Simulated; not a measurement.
`C[CH2][Zn][CH3]` + `C[SiH2]O` → `CCO[SiH2]C` + `[CH3][ZnH]`  (substitution at a C–Zn bond)

Program: an electronic-structure code. Geometries: PBE0-D4/def2-TZVP. ΔE: electronic, gas phase. CBS: MP2 limit from def2 TZ/QZ plus the TZ coupled-cluster correction, frozen cores. This one scheme is used for every species. Functionals use def2-TZVPP. B3LYP here is the variant with VWN-RPA as its local correlation; programs differ in this. Scalar relativity is left out up to krypton. Each species was taken in one conformer, which may not be the lowest.

```json
{"level": "r2SCAN-D4", "ΔE (kcal/mol)": "11.0", "difference from CCSD(T)/CBS": "-1.7"}
{"level": "PBE0-D4", "ΔE (kcal/mol)": "10.9", "difference from CCSD(T)/CBS": "-1.8"}
{"level": "B3LYP-D4", "ΔE (kcal/mol)": "9.6", "difference from CCSD(T)/CBS": "-3.1"}
{"level": "PBE", "ΔE (kcal/mol)": "12.3", "difference from CCSD(T)/CBS": "-0.4"}
{"level": "r2SCAN", "ΔE (kcal/mol)": "11.3", "difference from CCSD(T)/CBS": "-1.4"}
{"level": "HF/def2-TZVPP", "ΔE (kcal/mol)": "6.4", "difference from CCSD(T)/CBS": "-6.3"}
{"level": "MP2/def2-TZVPP", "ΔE (kcal/mol)": "14.0", "difference from CCSD(T)/CBS": "1.3"}
{"level": "SCS-MP2/def2-TZVPP", "ΔE (kcal/mol)": "12.0", "difference from CCSD(T)/CBS": "-0.7"}
{"level": "CCSD/def2-TZVPP", "ΔE (kcal/mol)": "11.0", "difference from CCSD(T)/CBS": "-1.7"}
{"level": "CCSD/CBS(def2)", "ΔE (kcal/mol)": "12.2", "difference from CCSD(T)/CBS": "-0.5"}
{"level": "CCSD(T)/CBS", "ΔE (kcal/mol)": "12.7", "difference from CCSD(T)/CBS": "0"}
```

Largest T1 diagnostic among the species: 0.014.

In def2-TZVPP, CCSD(T) changes the Hartree–Fock value by +5.1 kcal/mol (the triples alone add +0.5 kcal/mol) and MP2 changes it by +7.6 kcal/mol. The D4 term adds −1.2 kcal/mol with B3LYP and −0.7 kcal/mol with PBE0; it sums over pairs of atoms, weighted by their polarisabilities, and B3LYP, whose exchange is more repulsive, gets the larger term.

CCSD(T)/CBS has its own doubt, a few kJ/mol, so smaller differences from it don't rank the levels.

Wall times of runs on species here (6 to 15 atoms): PBE0-D4/def2-TZVPP single point (4 runs), 1 to 11 s each on 2 to 4 threads, plus one NVIDIA H100 GPU for one of the runs; PBE0-D4/def2-TZVP vibrational analysis (3 runs), 20 s to 2.1 min each on 2 to 4 threads, plus one NVIDIA H100 GPU for one of the runs. They ran on AMD EPYC 7R13 or Arm Neoverse V2 (where recorded). Some hosts and some GPUs were shared with other jobs. The program was a development build.
